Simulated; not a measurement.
Values are calculated unless marked as measured or tabulated.
Pu, configuration [Rn] 5f6 7s1 7p1 (not the ground configuration).

Code: a radial shooting solver on a logarithmic mesh with Libxc functionals. Model: scalar-relativistic Kohn-Sham, BLYP, spin-polarised, spherical densities, point nucleus; open shells are filled with parallel spins first (spin-orbit coupling, left out, can overturn this in heavy ions).

Energy parts (eV):
total: -804706.54
kinetic: 956945.00
electron-nucleus: -2046800.76
Hartree: 298545.24
exchange-correlation: -13396.03

Orbitals (lengths in bohr, moments of r in powers of bohr):
| orbital | occ. | eigenvalue (eV) | <1/r> |
|---|---|---|---|
| 1s up | 1 | -122421.1 | 128.1 |
| 1s down | 1 | -122421.1 | 128.1 |
| 2s up | 1 | -23077.85 | 30.17 |
| 2s down | 1 | -23077.83 | 30.17 |
| 2p up | 3 | -19006.98 | 24.83 |
| 2p down | 3 | -19006.96 | 24.83 |
| 3s up | 1 | -5866.245 | 11.09 |
| 3s down | 1 | -5865.677 | 11.09 |
| 3p up | 3 | -4743.070 | 9.597 |
| 3p down | 3 | -4742.476 | 9.598 |
| 3d up | 5 | -3805.387 | 8.882 |
| 3d down | 5 | -3804.922 | 8.883 |
| 4s up | 1 | -1512.597 | 4.846 |
| 4s down | 1 | -1512.215 | 4.845 |
| 4p up | 3 | -1146.307 | 4.233 |
| 4p down | 3 | -1145.988 | 4.233 |
| 4d up | 5 | -790.3473 | 3.824 |
| 4d down | 5 | -789.9962 | 3.824 |
| 4f up | 7 | -417.1268 | 3.483 |
| 4f down | 7 | -416.5732 | 3.483 |
| 5s up | 1 | -338.7652 | 2.198 |
| 5s down | 1 | -336.9097 | 2.205 |
| 5p up | 3 | -224.6079 | 1.887 |
| 5p down | 3 | -222.1595 | 1.894 |
| 5d up | 5 | -107.8669 | 1.568 |
| 5d down | 5 | -104.8449 | 1.576 |
| 6s up | 1 | -51.2204 | 0.9350 |
| 6s down | 1 | -48.1423 | 0.9259 |
| 6p up | 3 | -24.3261 | 0.7311 |
| 6p down | 3 | -21.9606 | 0.7165 |
| 7s up | 1 | -5.0010 | 0.3165 |
| 5f up | 6 | -4.0533 | 0.9717 |
| 7p up | 1 | -1.6860 | 0.2116 |
| 5f down | 0 | -1.0787 | 0.9348 |

The highest occupied level is 7p up at -1.686 eV. Spin moment in Bohr magnetons: 8.

The calculation behind this took 0.52 s of wall time on one thread (processor not recorded).
